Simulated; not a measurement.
Molecule: C$_{5}$H$_{11}$O, charge 0, multiplicity 2. It need not be the lowest isomer of its formula. 
Geometry from a B3LYP-D3(BJ)/def2-TZVP optimisation:
SMILES: C(C[C@H](C)O)[CH2]
```xyz
17

C     -2.7709    -0.5215    -0.3973
C     -1.5723     0.0597     0.2560
C     -0.2921    -0.1005    -0.5660
C      0.9471     0.4499     0.1219
C      2.1850     0.3614    -0.7596
O      1.1223    -0.3025     1.3283
H     -3.7667    -0.2141    -0.1089
H     -2.6794    -1.3651    -1.0691
H     -1.4071    -0.4081     1.2377
H     -1.7413     1.1216     0.4721
H     -0.4097     0.4043    -1.5287
H     -0.1237    -1.1610    -0.7791
H      0.7653     1.5036     0.3792
H      3.0647     0.7486    -0.2389
H      2.0558     0.9463    -1.6727
H      2.3801    -0.6768    -1.0349
H      1.9026     0.0269     1.7863
```
Charge 0, spin multiplicity 2.

Total electronic energies in hartree. Correlated levels leave the core frozen unless marked. UHF or UKS for open shells. No spin-orbit coupling. Non-relativistic unless marked X2C. CBS(X,Y): correlation extrapolated as X^-3; Hartree-Fock from the larger set. [CCSD(T)-MP2]/basis is that difference in the basis named.

| level | program | energy (Eh) |
|---|---|---|
| PBE/def2-TZVPD | unnamed code | ? |
| B3LYP-D4/def2-TZVPD | unnamed code + dftd4 | -272.44762 |
| LC-wPBE-D3(BJ)/def2-TZVPD | unnamed code + dftd3 | -272.26968 |
| wB97X-V/def2-TZVPD | unnamed code | ? |
| SCS-MP2/6-31G* | unnamed code | -271.35113 |
| SCS-MP2/cc-pwCVTZ | unnamed code | -271.76191 |
| CCSD/cc-pVTZ | unnamed code | -271.80441 |
| X2C-CCSD(T)/cc-pVTZ-DK | unnamed code | -271.97358 |
| RI-MP2/CBS(cc-pVTZ,cc-pVQZ)+[CCSD(T)-MP2]/cc-pVTZ | unnamed code | -271.9915 |

What belongs in the gaps?


- PBE/def2-TZVPD, energy (Eh): -272.05596
- wB97X-V/def2-TZVPD, energy (Eh): -272.33818
